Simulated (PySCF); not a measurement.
An unknown is described by computed data only.

Elements present: C, F, H, O and Si. Monoisotopic mass: 152.0469 u.

| Property | Result |
| --- | --- |
| UV, strongest line | among the 10 lowest singlet transitions: S8 at 8.24 eV (150 nm, f = 0.066) [TDDFT PBE0/def2-SVPD] |
| XPS | Si2p3/2 106.7, C1s 290.3, C1s 290.7, C1s 292.3, C1s 292.5, C1s 294.5, O1s 538.7, F1s 692.4, F1s 692.6, Si1s 1846.4 eV [ΔSCF SCAN, pcX-2 on the ionised atom, pcseg-1 elsewhere, spin-free X2C, 2p3/2 from a spin–orbit splitting computed afterwards within the 2p shell] |
| Triplet | lowest triplet excitation (Tamm–Dancoff): 6.89 eV [TDA PBE0/def2-SVPD] |
| 13C NMR | chemical shifts (computed TMS as zero) by class: 108.8 (1 C), 79.6 (1 C), 64.5 (1 C), 27.5 (1 C), 12.8 (1 C) ppm [GIAO PBE0/pcSseg-1] |
| Rotational structure | rotational constants A, B, C: 1.725, 1.224, 1.004 GHz [PBE0-D3(BJ)/def2-SVP] |
| NMR, other nuclei | isotropic shieldings of nuclei other than C and H, by class: 228 (1 O), 340 (1 F), 428 (1 F), 401 (1 Si) ppm [GIAO PBE0/pcSseg-1] |

Electronic properties: PySCF, gas phase, density fitting. Levels stand in brackets. The structure is a single PBE0-D3(BJ)/def2-SVP conformer in the gas phase; no vibrational or solvent corrections. NMR classes are plain means over equivalent atoms (diastereotopic ones count apart unless rotation or inversion swaps them), as if these changed places fast.

Question: Which formula fits the mass and the elements?

Answer: C5H10F2OSi (calculated 152.0469). No other formula that holds each of these elements comes within 0.0003 u with a fitting electron parity and a possible valence count.

Question: What is the compound? Reason from the data.

Answer: Numbering: `[CH3:1][C@@H:2]1[CH2:3][SiH2:4][C@H:5]([F:6])[C@@H:7]([F:8])[O:9]1`. Its formula, C5H10F2OSi, gives 1 degree of unsaturation: 1 ring and 0 π bonds in the structure found. 5 carbons fall into 5 classes; from least to most shielded: sp3 C–F carbon [C7] (108.8 ppm), sp3 C–F carbon [C5] (79.6 ppm), ring sp3 carbon bound to oxygen [C2] (64.5 ppm), methyl carbon [C1] (27.5 ppm), ring sp3 carbon bound to silicon [C3] (12.8 ppm). The other shieldings belong to: 228 ppm, cyclic ether oxygen [O9]; 340 ppm, alkyl fluorine [F8]; 428 ppm, alkyl fluorine [F6]; 401 ppm, SiH2 silicon [Si4]. The core levels belong to: Si2p3/2 106.7 eV, SiH2 silicon [Si4]; C1s 290.3 eV, sp3 carbon bound to silicon [C3]; C1s 290.7 eV, methyl carbon [C1]; C1s 292.3 eV, sp3 carbon bound to oxygen [C2]; C1s 292.5 eV, sp3 C–F carbon [C5]; C1s 294.5 eV, sp3 C–F carbon [C7]; O1s 538.7 eV, cyclic ether oxygen [O9]; F1s 692.4 eV, alkyl fluorine [F6]; F1s 692.6 eV, alkyl fluorine [F8]; Si1s 1846.4 eV, SiH2 silicon [Si4]. The optimised geometry has point group C1 and is an asymmetric top. Structure: `C[C@@H]1C[SiH2][C@H](F)[C@@H](F)O1`. Computed isomers that give other values at the same levels: `COC1(C(F)F)C[SiH2]C1` (13C chemical shifts (computed TMS as zero) by class: 122.8 (1 C), 80.2 (1 C), 52.1 (1 C), 15.7 (2 C) ppm); `FC(F)[C@H]1C[SiH2]CCO1` (rotational constant A: 2.464 GHz; this holds for the one conformer computed); `FC(F)C[Si@@H]1CCCO1` (13C chemical shifts (computed TMS as zero) by class: 119.8 (1 C), 70.1 (1 C), 29.6 (1 C), 24.8 (1 C), 12.1 (1 C) ppm). The assignments are read from this structure; whether some other isomer fits the data as well wasn't checked. The mirror image fits equally.

Timing: 7 timed runs behind this (inputs of 19 atoms) needed 34 s to 14 min of wall time each (median 3 min), on one thread of various Arm Neoverse and Intel Xeon processors. For example: PBE0/pcSseg-1 NMR shielding (3 runs), 34 to 88 s each; PBE0-D3(BJ)/def2-SVP geometry optimisation (2 runs), 3 to 4.4 min each; TDDFT PBE0/def2-SVPD, 14 min. The times give a sense of scale, and aren't a controlled comparison. The hosts were shared with other jobs.
